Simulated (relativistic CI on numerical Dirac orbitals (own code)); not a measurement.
**One change at a time: Md93+**

Base calculation: Dirac-Coulomb-Breit CI, KLI orbitals optimised for each configuration, model QED (radiative potential, 1s self-energy scaled to tabulated hydrogen-like ionisation energies), unscaled Slater integrals.

Configuration list (outside the closed core 1s2): 2s2 2p4, 2s 2p5, 2p6, 2s2 2p3 3s, 2s2 2p3 3p, 2s2 2p3 3d, 2p5 3s, 2p5 3p, 2p5 3d, 2s 2p4 3s, 2s 2p4 3p, 2s 2p4 3d, 2s2 2p3 4s, 2s2 2p3 4p, 2s2 2p3 4d, 2s2 2p3 4f. Levels of other configurations are missing.

Variants: (1) configuration mixing switched off; (2) non-relativistic limit. Shifts of the energy above 2s2 2p4 3P_2, in eV, for the lowest level and the first level of each name with at least 55 % of one term (blank where a level changes its place among those of its configuration and J or its character, or is not in the variant):

| Level | Base | Δ(1) | Δ(2) |
| --- | --- | --- | --- |
| 2s2 2p4 3P_2 | 0.0 | 0.0 | 0.0 |
| 2s2 2p4 1S_0 | 99.8 | +1.5 |  |
| 2s2 2p4 3P_1 | 6336.6 | -1.5 | -6336.6 |
| 2s2 2p4 1D_2 | 6351.0 | -1.5 | -6295.2 |
| 2s 2p5 3P°_2 | 7019.2 | -0.7 | -6568.2 |
| 2s 2p5 1P°_1 | 7156.5 | -0.2 |  |
| 2s2 2p4 3P_0 | 12764.9 | +4.4 |  |
| 2s 2p5 3P°_0 | 13388.4 | -1.5 | -12937.4 |
| 2s 2p5 3P°_1 | 13432.2 | -1.3 |  |
| 2p6 1S_0 | 14236.1 | -8.0 | -13183.5 |
| 2s2 2p3 3p 3P_0 | 17900.7 | -1.8 | -357.5 |
| 2s2 2p3 3d 3P°_0 | 18014.6 | -1.8 |  |
| 2s2 2p3 3s 3S°_1 | 22117.8 | -1.8 |  |
| 2s2 2p3 3s 3D°_3 | 22117.8 | -1.9 | -4647.7 |
| 2s2 2p3 3s 1D°_2 | 22134.0 | -1.5 | -4647.2 |
| 2s2 2p3 3s 3P°_0 | 22215.7 | +0.6 | -4704.0 |
| 2s2 2p3 3s 3P°_1 | 22218.4 | -0.3 | -4706.6 |
| 2s2 2p3 3p 3D_1 | 22406.1 | -0.5 | -4810.9 |
| 2s 2p4 3s 5P_3 | 22691.9 | -2.4 | -4929.0 |
| 2s 2p4 3s 3P_2 | 22744.4 | -4.1 |  |
| 2s 2p4 3s 3S_1 | 22870.1 | -2.2 |  |
| 2s 2p4 3s 1S_0 | 22938.5 | -5.5 |  |

At this charge energies of transitions that change n are usually good to better than 1 %, and those within a shell (Δn = 0) to a few per cent.

Ionisation energy from the two ground configurations alone: base 32005 eV. The NIST ASD value (theoretical) is 32000 eV.

LS names give the leading component of a level, which can be under half, so a name can repeat, a term be missing and a line seem to break the LS rules.

Timing: 3 timed runs behind this needed 0.2 to 0.66 s of wall time each, on one thread (processor not recorded).
